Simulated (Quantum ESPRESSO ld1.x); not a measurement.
Species: Tb12+. Configuration: [Kr] 4d10 4f5 5s2. All-electron calculation, Dirac Kohn-Sham, revPBE, spin-unpolarised, spherical densities, point nucleus; open shells fill j = l - 1/2 first. Program: ld1.x of Quantum ESPRESSO 7.5.

X-ray form factor f0, the Fourier transform of the density (f0(0) = 53):

sin(theta)/lambda (1/angstrom)  f0 (electrons)
0.05                                    52.751
0.1                                     52.017
0.15                                    50.842
0.2                                     49.289
0.25                                    47.439
0.3                                     45.375
0.4                                     40.932
0.5                                     36.503
0.6                                     32.431
0.8                                     25.868
1                                       21.360
1.25                                    17.809
1.5                                     15.496
2                                       11.903

The calculation behind this took 0.8 s of wall time on one thread (processor not recorded).
